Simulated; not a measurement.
Starting geometry of a relaxation: Cl3H3Si3, drawn as [SiH3][Si](Cl)=[Si](Cl)Cl.

```xyz
9

Si     1.9576     0.1464    -0.2413
Cl     3.6726     1.1479     0.4207
Cl     2.1051    -1.3156    -1.7325
Si     0.1514     0.5919     0.5619
Cl    -0.0020     2.0528     2.0532
Si    -1.6735    -0.4798    -0.1484
H     -1.5149    -1.9215     0.0928
H     -2.8485     0.0180     0.5821
H     -1.8478    -0.2401    -1.5885
```
Charge 0, spin multiplicity 1.

Method: PBE0/def2-TZVP, restricted.

After 9 energy evaluations the energy has fallen by 8.01 kcal/mol and the intended bonds are there. The end point (Cs): saddle of order 2, 153i, 99i cm⁻¹. The lowest imaginary mode moves mainly H9, H7, Si4, Si1, H8. The symmetry of the start probably held the run here.
Pushed off the saddle, the structure relaxes by a further 7.07 kcal/mol and now the bonds are those of the previous point (now against before: Si–Si 2.25/2.35 against 2.13/2.32 Å; sorted bond angles differing by up to 22°; Cl–Si–Si–Si torsions 67/153° against 0/180°). The end point (C1): minimum.

Final geometry:
Distances (Å): Si1–Cl2 2.037, Si1–Cl3 2.041, Si1–Si4 2.246, Si4–Cl5 2.080, Si4–Si6 2.355, Si6–H7 1.486, Si6–H8 1.487, Si6–H9 1.487; angles (°): Cl2–Si1–Cl3 108.3, Cl2–Si1–Si4 123.7, Cl3–Si1–Si4 117.3, Si1–Si4–Cl5 108.6, Si1–Si4–Si6 102.7, Cl5–Si4–Si6 108.4, Si4–Si6–H7 113.3, Si4–Si6–H8 107.9, Si4–Si6–H9 107.7, H7–Si6–H8 108.6, H7–Si6–H9 110.4, H8–Si6–H9 108.8.

Another start of this set ends 12.1 kcal/mol lower at this level (Cl[Si@@H]1[SiH2][Si]1(Cl)Cl; C1). Bonds are judged by distance (1.2 times the sum of covalent radii, 1.32 for bridging hydrogen, 1.5 where pieces are held stiffly; atoms across a flat four-ring of two O, N, S or halogen bridges, and doubly bridged s-block atoms, are not joined).
